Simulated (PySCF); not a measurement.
An unknown shows these calculated signals:

¹H NMR (400 MHz, computed): δ 9.00 (s, 1H), 1.53 (s, 9H).

¹³C{¹H} NMR (computed): δ 169.3 (C), 150.7 (CH), 144.7 (C), 35.1 (C), 28.1 (CH3).

How the numbers were obtained: structure optimised with GFN2-xTB, shielding tensors at PBE0/pcSseg-1 (GIAO), in PySCF 2.14.0 with density-fitted response routines (single conformer, fast rotation and ring inversion assumed for equivalent nuclei, non-relativistic Hamiltonian, isolated molecule).

References, each an isolated molecule treated in the same way: TMS for ¹H (31.72 ppm) and ¹³C (186.93 ppm).

Question: Which of these does the molecule contain: a heteroaromatic ring, a CF3 group, an S-methyl group, an amide, a tert-butyl group?

Answer: 
- A heteroaromatic ring: yes.
- A CF3 group: no.
- An S-methyl group: no.
- An amide: no.
- A tert-butyl group: yes (δC 28.1, 35.1; δH 1.53 (s)).

The data belong to SMILES CC(C)(C)c1cnnnc1Cl, C₇H₁₀ClN₃; they needn't prove each group on their own.

Carbon signals by region: 1 in the far downfield region (above 160 ppm), 2 in the sp2 and nitrile region (100–160 ppm), 2 below 50 ppm. Above 160 ppm: 169.3, aromatic carbon bearing chlorine.

Carbons that carry Cl, above all several Cl atoms, come out too deshielded, partly because spin–orbit coupling is missing. Shifts are as computed. Against solution values, carbons near 30 ppm lie about +3 ppm off and those near 130 ppm about +5 ppm; carbons on Cl a further +6 ppm. Of 1211 compounds with measured shifts, 218 miss one by over three times the rms of a fit or turn the order of signals round; such compounds aren't used in these exercises. No couplings were computed; multiplicities are counted from neighbouring protons, with m where these are inequivalent, close in shift, in a saturated or five-membered ring or joined by F or P, and br s for small geminal =CH2 splittings.

The PBE0/pcSseg-1 NMR shielding run behind this (21 atoms in its input) took 56 s of wall time on one thread of Arm Neoverse V2, with a peak memory of 1.2 GiB. The host was shared with other jobs.
